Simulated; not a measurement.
Reaction (ligand exchange at a Ge–C bond): `[CH3][GeH]([Cl])[CH]=O` + H₂S → `[CH3][GeH]([SH])[Cl]` + `C=O`

Calculated with an electronic-structure code (gas phase, PBE0-D4/def2-TZVP geometries, no zero-point term in ΔE). CCSD(T)/CBS adds triple-zeta CCSD(T) − MP2 to the extrapolated MP2 energy (def2 sets, frozen cores). This one scheme is used for every species. DFT in def2-TZVPP. B3LYP here is the variant with VWN-RPA as its local correlation; programs differ in this. For Ge outer-core shells are correlated without core-valence functions, which leaves a few kJ/mol of doubt a bond. Scalar relativity is left out up to krypton. One conformer a species, not always the lowest.

| level | ΔE (kcal/mol) | difference from CCSD(T)/CBS |
| --- | --- | --- |
| r2SCAN-D4 | -16.4 | 0.6 |
| PBE0-D4 | -17.0 | 0.0 |
| ωB97X-V | -16.5 | 0.5 |
| ωB97M-V | -16.5 | 0.5 |
| B2PLYP | -16.6 | 0.4 |
| PBE | -15.4 | 1.6 |
| r2SCAN | -16.4 | 0.6 |
| B3LYP | -15.8 | 1.2 |
| HF/def2-TZVPP | -18.4 | -1.4 |
| SCS-MP2/def2-TZVPP | -17.5 | -0.5 |
| CCSD/def2-TZVPP | -16.6 | 0.4 |
| CCSD(T)/def2-TZVPP | -16.5 | 0.5 |
| HF/def2-QZVPP | -18.4 | -1.4 |
| MP2/def2-QZVPP | -18.2 | -1.2 |
| SCS-MP2/def2-QZVPP | -17.8 | -0.8 |
| CCSD/CBS(def2) | -17.1 | -0.1 |
| CCSD(T)/CBS | -17.0 | 0 |

Largest T1 diagnostic among the species: 0.015.

From PBE to PBE0 (25 % exact exchange), in def2-TZVPP and without D4, ΔE moves by −1.3 kcal/mol.

CCSD(T)/CBS has its own doubt, a few kJ/mol and more with outer-core shells, so smaller differences from it don't rank the levels.

Wall-clock times of runs on species here (3 to 10 atoms): B97M-V/def2-TZVPP single point (3 runs), 0.55 to 11 s each on 2 threads; MP2/def2-QZVPP single point (2 runs), 3.7 to 23 s each on 2 to 4 threads, plus one NVIDIA H100 GPU for one of the runs. They ran on AMD EPYC 7R13 or Arm Neoverse V2 (where recorded). Some hosts and some GPUs were shared, and the program was a development build.
